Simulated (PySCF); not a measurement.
Results of a calculation; reference values are marked as such.
# GaH2O4

The system: GaH2O4, a small molecule (built as: end group OO); neutral, doublet. The structure, one conformer, was relaxed in the gas phase by PBE0-D3(BJ)/def2-SVP. No frequency run checks that it is a minimum.

SMILES: [O][O][Ga]([OH])[OH]

```xyz
7

O    -1.163    0.056   -1.103
Ga    0.132    0.028    0.097
O     0.678   -1.318    1.106
O     1.107    1.561    0.412
O     0.689    2.571   -0.311
H    -1.640   -0.776   -1.189
H     0.227   -2.156    0.967
```
(Å; atoms numbered from 1)

EPR values by unrestricted B3LYP, IGLO-III on O, def2-TZVP-core on Ga, pcH-1 on H (-core: s and p functions uncontracted, three tight s functions added).

Question: Predict g and the largest hyperfine couplings. Where does the spin sit?

Answer: g = 2.0020, 2.0071, 2.0438. The spin sits on O5 (73 %, bonded to 1 O), O4 (28 %, bonded to 1 Ga + 1 O) by Mulliken populations.
```
atom  isotope  isotropic (MHz)  dipolar, principal values (MHz)
  O5      17O            -52.0             -233.7, 115.5, 118.2
  O4      17O            -26.2               -106.4, 50.1, 56.3
 Ga2     69Ga            -87.0                  -4.5, -3.5, 8.0
  O3      17O              2.0                   -1.3, 0.2, 1.1
  H7       1H             -1.0                  -1.0, -0.8, 1.8
  O1      17O              1.2                  -0.5, -0.2, 0.7
```

Question: How do the isotropic couplings move with BHandHLYP?

Answer: O5 -52.0 to -86.0 MHz, O4 -26.2 to -43.0 MHz, Ga2 -87.0 to -70.7 MHz, O3 2.0 to 1.6 MHz.

Hyperfine couplings lack scalar relativity, which matters from Cu on.

The 2 runs behind this took 3 min in all, one thread each of Arm Neoverse V1 on a shared host, launched as `OMP_NUM_THREADS=1 python cluster_run.py task.json out`.
